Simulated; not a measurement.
Values are calculated unless marked as measured or tabulated.
The protactinium anion Pa-, configuration [Rn] 5f2 6d2 7s2.

Level of theory: scalar-relativistic Kohn-Sham, PBEsol, spin-unpolarised, spherical densities, finite nucleus; Fermi nuclear charge, rms radius 5.6995 fm; hard spherical wall at 5 bohr (a radial shooting solver on a logarithmic mesh with Libxc functionals).

Energy parts (eV):
total: -739693.90
kinetic: 864952.73
electron-nucleus: -1869607.27
Hartree: 277381.52
exchange-correlation: -12420.89

Orbitals (lengths in bohr, moments of r in powers of bohr; r(90%) holds 90 % of the orbital's charge):
orbital  occ.  eigenvalue (eV)  r(90%)   <1/r>      <r>
1s          2        -112837.2  0.0257   120.2  0.01388
2s          2        -21000.38  0.0910   28.32  0.05829
2p          6        -17524.07  0.0885   23.81  0.05413
3s          2        -5270.743   0.221   10.45   0.1503
3p          6        -4302.390   0.231   9.180   0.1543
3d         10        -3444.509   0.217   8.529   0.1403
4s          2        -1321.377   0.466   4.558   0.3261
4p          6        -1004.698   0.506   4.022   0.3507
4d         10        -680.1123   0.539   3.633   0.3643
4f         14        -334.1986   0.562   3.287   0.3623
5s          2        -279.5213   0.963   2.045   0.6823
5p          6        -182.2307    1.09   1.766   0.7681
5d         10         -78.4978    1.32   1.457   0.9074
5f          2          11.6464    2.75  0.8331    1.626
6s          2         -31.4049    2.17  0.8647    1.522
6p          6          -8.7602    2.78  0.6757    1.907
6d          2          10.9638    3.76  0.4512    2.686
6f          0          27.3241    4.18  0.4694    3.038
7s          2          10.3145    4.04  0.4075    3.064
7p          0          18.2095    4.18  0.4195    3.145
7d          0          33.2661    4.29  0.4799    2.945

The highest occupied level is 5f at 11.646 eV. Summed over all electrons, <r^2> = 91.91 bohr^2, which gives a Langevin (diamagnetic) susceptibility term of -72.8 x 10^-6 cm^3/mol.

Time and hardware: the calculation behind this took 0.23 s (wall time) on one thread (processor not recorded).
